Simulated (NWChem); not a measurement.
|  | SMILES | formula | geometry optimised at |
|---|---|---|---|
| A | [SH][Ga]([Cl])[Cl] | GaHSCl2 | PBE0/def2-SVP |
| B | [SH][In]([Cl])[Cl] | InHSCl2 | PBE0/def2-SVP |
| C | SB(Cl)Cl | BHSCl2 | PBE0/def2-SVP |
| D | [Cl][Al]([SH])[Cl] | AlHSCl2 | PBE0/def2-SVP |

Question: Rank by lowest singlet excitation energy, lowest first, as NWChem gives it at PBE/def2-SVPD, TDA; def2 core potentials past Kr. Flexible species stand in one conformer each, which need not be the lowest.

Answer: B (3.60 eV), A (4.57 eV), D (5.09 eV), C (5.55 eV)
